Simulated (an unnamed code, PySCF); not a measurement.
Ga(F)2(vinyl) (C2H3F2Ga), SMILES C=[CH][Ga]([F])[F]. Atoms are numbered in the order given.

```xyz
8

Ga     0.0524     0.3050     0.0001
F      0.9910     1.7839    -0.0003
F     -1.6767     0.6028     0.0002
C      0.7577    -1.4905     0.0002
C     -0.0728    -2.5461    -0.0001
H      1.8419    -1.6475     0.0002
H      0.3033    -3.5761    -0.0002
H     -1.1617    -2.4314    -0.0001
```
Charge 0, spin multiplicity 1.

Geometry: TPSSh-D3(BJ)/def2-SVP. The structure was generated by enumeration; whether it is a known compound was not checked. One conformer was computed; it need not be the lowest.

Two levels are set side by side: PBE-D3(BJ)/def2-SVP (unnamed code) and TPSSh-D3(BJ)/def2-SVP (PySCF). Each level has its own optimised geometry; the coordinates shown are those of the second. Frequencies come from the Hessian of PySCF at each geometry. Differences are taken from unrounded values.

```json
[
 {"quantity": "mean bond length (Å)", "TPSSh-D3(BJ)": "1.438"},
 {"quantity": "bond Ga1–F2 (Å)", "TPSSh-D3(BJ)": "1.752"},
 {"quantity": "bond Ga1–F3 (Å)", "TPSSh-D3(BJ)": "1.755"},
 {"quantity": "bond Ga1–C4 (Å)", "TPSSh-D3(BJ)": "1.929"},
 {"quantity": "bond C4–C5 (Å)", "TPSSh-D3(BJ)": "1.343"},
 {"quantity": "bond C4–H6 (Å)", "TPSSh-D3(BJ)": "1.096"},
 {"quantity": "bond C5–H7 (Å)", "TPSSh-D3(BJ)": "1.097"},
 {"quantity": "bond C5–H8 (Å)", "TPSSh-D3(BJ)": "1.095"},
 {"quantity": "highest harmonic wavenumber (cm⁻¹)", "TPSSh-D3(BJ)": "3215"},
 {"quantity": "mean harmonic wavenumber (cm⁻¹)", "TPSSh-D3(BJ)": "1123"},
 {"quantity": "zero-point energy (kcal/mol)", "TPSSh-D3(BJ)": "28.90"}
]
```

**Question.** What does PBE-D3(BJ) give, and how far is it from TPSSh-D3(BJ)? (An estimate is asked for; the answer gives what the named calculation found.)

**Answer.** 
| quantity | PBE-D3(BJ) | PBE-D3(BJ) minus TPSSh-D3(BJ) |
|---|---|---|
| mean bond length (Å) | 1.446 | 0.008 |
| bond Ga1–F2 (Å) | 1.763 | 0.011 |
| bond Ga1–F3 (Å) | 1.766 | 0.012 |
| bond Ga1–C4 (Å) | 1.935 | 0.006 |
| bond C4–C5 (Å) | 1.348 | 0.005 |
| bond C4–H6 (Å) | 1.103 | 0.008 |
| bond C5–H7 (Å) | 1.105 | 0.008 |
| bond C5–H8 (Å) | 1.103 | 0.008 |
| highest harmonic wavenumber (cm⁻¹) | 3147 | -68 |
| mean harmonic wavenumber (cm⁻¹) | 1092 | -31 |
| zero-point energy (kcal/mol) | 28.09 | -0.80 |

Exact exchange shortens and stiffens bonds; PBE has none. Differences between two approximate levels are no errors against the true value.
